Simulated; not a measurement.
Consider the redistribution: `C[Si@H](O)[Si@H](O)F` + `F[SiH2]F` → `O[SiH](F)[SiH2]F` + `C[SiH](O)F`.

Calculated with an electronic-structure code (gas phase, PBE0-D4/def2-TZVP geometries, no zero-point term in ΔE). CCSD(T)/CBS is the MP2 limit (def2-TZVPP, def2-QZVPP) plus CCSD(T) − MP2 in def2-TZVPP, frozen cores. This one scheme is used for every species. Functionals use def2-TZVPP. One conformer a species, not always the lowest.

| level | ΔE (kJ/mol) |
| --- | --- |
| r2SCAN-D4 | -4.2 |
| revPBE | -6.5 |
| BLYP | -6.9 |
| r2SCANh | -5.0 |

(1) What does CCSD(T)/CBS give? (Best estimate.)

(2) What do rigid-rotor, harmonic-oscillator terms from PBE0-D4/def2-TZVP frequencies (298.15 K, 1 bar) make of the CCSD(T)/CBS value? (Estimate.)

Largest T1 diagnostic among the species: 0.012.

Results:

(1) Computed: -2.4 kJ/mol. The listed levels differ from it by -1.8, -4.1, -4.5, -2.6 kJ/mol.

(2) The calculation gave: ΔZPE = -0.8 kJ/mol, ΔH = -3.2 kJ/mol, ΔS = 8 J/(mol·K), ΔG = -5.5 kJ/mol. Modes under 50 cm⁻¹ make the entropy rough.

The D4 term adds +3.3 kJ/mol with B3LYP and +2.0 kJ/mol with PBE0; it sums over pairs of atoms, weighted by their polarisabilities, and B3LYP, whose exchange is more repulsive, gets the larger term. In def2-TZVPP, CCSD(T) changes the Hartree–Fock value by +5.4 kJ/mol (the triples alone add +0.9 kJ/mol) and MP2 changes it by +7.4 kJ/mol.

B3LYP here is the variant with VWN-RPA as its local correlation; programs differ in this.

CCSD(T)/CBS has its own doubt, a few kJ/mol and more with outer-core shells, so smaller differences from it don't rank the levels.

Wall-clock times of runs on species here (5 to 13 atoms): PBE0-D4/def2-TZVPP single point (4 runs), 0.6 to 9 s each on 2 to 4 threads; PBE0-D4/def2-TZVP vibrational analysis (4 runs), 4.1 s to 2.7 min each on 2 to 4 threads, plus one NVIDIA H100 GPU for one of the runs. The processor was Arm Neoverse V2 (where recorded). Some hosts and some GPUs were shared, and the program was a development build.
